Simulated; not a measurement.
Results of a calculation; reference values are marked as such.
The einsteinium ion Es3+, 96 electrons, occupied as [Rn] 5f10.

Code: a radial shooting solver on a logarithmic mesh with Libxc functionals. Model: scalar-relativistic Kohn-Sham, PBE, spin-unpolarised, spherical densities, finite nucleus; Fermi nuclear charge, rms radius 5.85 fm (estimated from 0.836 A^(1/3) + 0.57 fm).

Energy parts (eV):
total: -919550.32
kinetic: 1117435.83
electron-nucleus: -2358196.32
Hartree: 335879.63
exchange-correlation: -14669.46

Orbitals (lengths in bohr, moments of r in powers of bohr; <r^-3> diverges for s and p1/2):
orbital  occ.  eigenvalue (eV)  <r^-3>
1s          2        -139017.6       -
2s          2        -26778.46       -
2p          6        -21633.47   65330
3s          2        -6939.042       -
3p          6        -5534.458   16310
3d         10        -4449.378    1685
4s          2        -1862.871       -
4p          6        -1405.360    4459
4d         10        -992.0454   426.0
4f         14        -571.4066   98.00
5s          2        -448.9899       -
5p          6        -302.7182    1142
5d         10        -161.8801   91.56
6s          2         -86.8959       -
6p          6         -52.2639   180.8
5f         10         -33.8855   11.17

The highest occupied level is 5f at -33.885 eV. Summed over all electrons, <r^2> = 48.66 bohr^2, which gives a Langevin (diamagnetic) susceptibility term of -38.5 x 10^-6 cm^3/mol. The density falls to 0.001 e/bohr^3 at r = 3.34 bohr.

Run time: the calculation behind this took 0.18 s of wall time on one thread (processor not recorded).
